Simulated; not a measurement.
Values are calculated unless marked as measured or tabulated.
Cs2+, configuration [Kr] 4d10 5s1 5p5 6s1 (not the ground configuration). Level of theory: scalar-relativistic Kohn-Sham, PBEsol, spin-unpolarised, spherical densities, finite nucleus; Fermi nuclear charge, rms radius 4.8041 fm (a radial shooting solver on a logarithmic mesh with Libxc functionals).

Unscreened Slater integrals over Kohn-Sham orbitals (hartree). Empty in this configuration: 5d.

integral      value
F0(6s,6s)   0.23215
F0(6s,5p)   0.28202
G1(6s,5p)  0.026507
F0(6s,5s)   0.28766
G0(6s,5s)  0.015431
F0(6s,4d)   0.30642
G2(6s,4d)  0.011132
F0(6s,5d)   0.26278
G2(6s,5d)  0.076790
F0(5p,5p)   0.46741
F2(5p,5p)   0.25340
F0(5p,5s)   0.49807
G1(5p,5s)   0.33413
F0(5p,4d)   0.58147
F2(5p,4d)   0.16891
G1(5p,4d)  0.050672
G3(5p,4d)  0.048500
F0(5p,5d)   0.37802
F2(5p,5d)   0.18335
G1(5p,5d)   0.21043
G3(5p,5d)   0.13101
F0(5s,5s)   0.53787
F0(5s,4d)   0.65496
G2(5s,4d)  0.077905
F0(5s,5d)   0.39163
G2(5s,5d)   0.13084
F0(4d,4d)    1.0817
F2(4d,4d)   0.54982
F4(4d,4d)   0.36647
F0(4d,5d)   0.42722
F2(4d,5d)  0.085326
F4(4d,5d)  0.035980
G0(4d,5d)  0.019494
G2(4d,5d)  0.023284
G4(4d,5d)  0.019066
F0(5d,5d)   0.32925
F2(5d,5d)   0.17420
F4(5d,5d)   0.11617

Derived for the open shells (J is the average intra-shell exchange parameter used in DFT+U). 5p: J = F2/5 = 0.05068 hartree.

Run time: the run behind this took 0.13 s on one thread (processor not recorded).
